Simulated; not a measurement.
`F[SiH](F)S` + `NC[O][ZnH]` → `N[SiH](F)S` + `FC[O][ZnH]`  (redistribution)

Program: an electronic-structure code. Geometries: PBE0-D4/def2-TZVP. ΔE: electronic, gas phase. CCSD(T)/CBS is the MP2 limit (def2-TZVPP, def2-QZVPP) plus CCSD(T) − MP2 in def2-TZVPP, frozen cores. DFT in def2-TZVPP. B3LYP here is the variant with VWN-RPA as its local correlation; programs differ in this. Scalar relativity is left out up to krypton. Each species was taken in one conformer, which may not be the lowest.

Is it downhill or uphill in electronic energy at CCSD(T)/CBS, and by how much? (Best estimate.)

Computed: Uphill: ΔE = +56.2 kJ/mol.

What do these levels give: PBE-D4, B3LYP-D4, ωB97M-V, B2PLYP, PBE, PBE0, B3LYP, MP2/def2-TZVPP, CCSD/def2-TZVPP, SCS-MP2/def2-QZVPP, HF/CBS(def2), CCSD/CBS(def2)? (Estimate.)

The calculation gave: PBE-D4 52.3, B3LYP-D4 51.8, ωB97M-V 48.6, B2PLYP 54.6, PBE 52.5, PBE0 50.3, B3LYP 52.1, MP2/def2-TZVPP 59.7, CCSD/def2-TZVPP 53.4, SCS-MP2/def2-QZVPP 58.7, HF/CBS(def2) 45.8, CCSD/CBS(def2) 55.3 kJ/mol.

Largest T1 diagnostic among the species: 0.016.

In def2-TZVPP, CCSD(T) changes the Hartree–Fock value by +11.0 kJ/mol (the triples alone add +0.9 kJ/mol) and MP2 by +16.5 kJ/mol.

Wall times of runs on species here (6 to 9 atoms): PBE-D4/def2-TZVPP single point (4 runs), 1.8 to 2.7 s each on 2 to 4 threads; PBE0-D4/def2-TZVP vibrational analysis (2 runs), 78 to 95 s each on 2 threads. They ran on Arm Neoverse V1 or Arm Neoverse V2 (where recorded). Some hosts were shared, and the program was a development build.
